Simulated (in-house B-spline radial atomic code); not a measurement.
Ionisation energies with and without relativity, with size and susceptibility from the Dirac run. Dirac energy differences include first-order Breit, QED and recoil terms. NIST's values go from ground level to ground level; the uncertainty of those that are theory runs from under 0.1 % in few-electron ions to several per cent in heavy many-electron ones. Computed with an all-electron radial atomic-structure program (B-spline basis): non-relativistic Hartree-Fock and Dirac-Hartree-Fock, averages of the configuration (point nuclei without relativity, finite nuclei with it).

For ions that NIST doesn't list, the configuration is carried over from the isoelectronic series.

```csv
ion,configuration,configuration after,ionisation non-relativistic (eV),ionisation Dirac Breit and QED (eV),tabulated value (eV),radius at density 0.001 (bohr),diamagnetic susceptibility (10⁻⁶ cm³/mol)
Lr,[Rn] 5f14 7s2 7p1,[Rn] 5f14 7s2,4.023,3.743,4.96,5.359,-84.421
Rf,[Rn] 5f14 6d2 7s2,[Rn] 5f14 6d1 7s2,7.470,4.537,6.02,5.05,-70.987
Db,[Rn] 5f14 6d3 7s2,[Rn] 5f14 6d2 7s2,8.605,5.425,6.8,4.954,-69.823
Sg,[Rn] 5f14 6d4 7s2,[Rn] 5f14 6d3 7s2,?,?,?,?,?
Bh,[Rn] 5f14 6d5 7s2,[Rn] 5f14 6d4 7s2,10.876,7.173,7.7,4.751,-67.403
Hs,[Rn] 5f14 6d6 7s2,[Rn] 5f14 6d5 7s2,?,?,?,?,?
Mt,[Rn] 5f14 6d7 7s2,[Rn] 5f14 6d6 7s2,?,?,-,?,?
Ds,[Rn] 5f14 6d9 7s1,[Rn] 5f14 6d7 7s2,-,-,-,4.426,-62.665
Rg,[Rn] 5f14 6d10 7s1,[Rn] 5f14 6d9 7s1,12.372,9.283,-,4.34,-61.602
Cn,[Rn] 5f14 6d10 7s2,[Rn] 5f14 6d10 7s1,6.240,11.573,-,4.299,-61.767
```

(1) Fill in the row of Sg.

(2) Fill in the row of Hs.

(3) Fill in the row of Mt.

Answers

(1) ionisation non-relativistic (eV): 9.737; ionisation Dirac Breit and QED (eV): 6.300; tabulated value (eV): 7.8; radius at density 0.001 (bohr): 4.852; diamagnetic susceptibility (10⁻⁶ cm³/mol): -68.612.

(2) ionisation non-relativistic (eV): 12.027; ionisation Dirac Breit and QED (eV): 8.050; tabulated value (eV): 7.6; radius at density 0.001 (bohr): 4.653; diamagnetic susceptibility (10⁻⁶ cm³/mol): -66.214.

(3) ionisation non-relativistic (eV): 13.192; ionisation Dirac Breit and QED (eV): 8.934; radius at density 0.001 (bohr): 4.558; diamagnetic susceptibility (10⁻⁶ cm³/mol): -65.054.

Timing: 39 timed runs behind this needed 0.12 to 3.8 s of wall time each (median 2 s), on one thread (processor not recorded).
